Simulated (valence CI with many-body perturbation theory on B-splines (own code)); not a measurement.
Missing levels of Rf91+

Computed by configuration interaction combined with many-body perturbation theory (CI+MBPT): three valence electrons over a frozen Dirac-Fock core [Ne], radial functions for each j: 11 s, 11 p, 10 d, 8 f, 5 g, 2 h, with the one-electron correlation potential Σ1, the two-electron term Σ2, the three-electron term Σ3, Breit, model QED; selected CI, second order for the rest, scaled by the run's own slope (own B-spline code, finite nucleus).

No measured spectrum was set against this ion. As an estimate, large intervals hold to a few tenths of a per cent, small ones and those within an open d or f shell to about a per cent.

```
                     Level  E (× 10³ cm⁻¹)
        (3s^2 3p1/2) J=1/2            0.00
        (3s 3p1/2^2) J=1/2               ?
        (3s^2 3p3/2) J=3/2               ?
(3s 3p1/2 3p3/2) J=3/2 [a]               ?
    (3s 3p1/2 3p3/2) J=5/2               ?
(3s 3p1/2 3p3/2) J=3/2 [b]           18557
    (3s 3p1/2 3p3/2) J=1/2           18764
        (3s^2 3d3/2) J=3/2           19164
(3s 3p1/2 3d3/2) J=3/2 [a]           20740
    (3s 3p1/2 3d3/2) J=5/2           20997
     (3p1/2^2 3p3/2) J=3/2               ?
    (3s 3p1/2 3d3/2) J=1/2           21370
(3s 3p1/2 3d3/2) J=3/2 [b]           21559
        (3s^2 3d5/2) J=5/2           22114
     (3p1/2^2 3d3/2) J=3/2               ?
(3s 3p1/2 3d5/2) J=5/2 [a]           24159
    (3s 3p1/2 3d5/2) J=7/2           24360
(3s 3p1/2 3d5/2) J=5/2 [b]           24491
    (3s 3p1/2 3d5/2) J=3/2           24524
     (3p1/2^2 3d5/2) J=5/2           27020
```

Levels are named by their leading jj configuration (3d3/2^4 stands for four electrons in 3d with j = 3/2), which in mixed levels can hold well under half, so a name can repeat and another be missing. Letters in brackets count levels of one name in rising energy.

Question: The levels stand in rising order. What does the calculation give for the missing energies?

Answer: (3s 3p1/2^2) J=1/2 2417.6; (3s^2 3p3/2) J=3/2 16147; (3s 3p1/2 3p3/2) J=3/2 [a] 18146; (3s 3p1/2 3p3/2) J=5/2 18384; (3p1/2^2 3p3/2) J=3/2 21026; (3p1/2^2 3d3/2) J=3/2 23642.

Cost: the run behind this took 77 s of wall time on one thread of Arm Neoverse V1. The host was shared, so the time is rough.
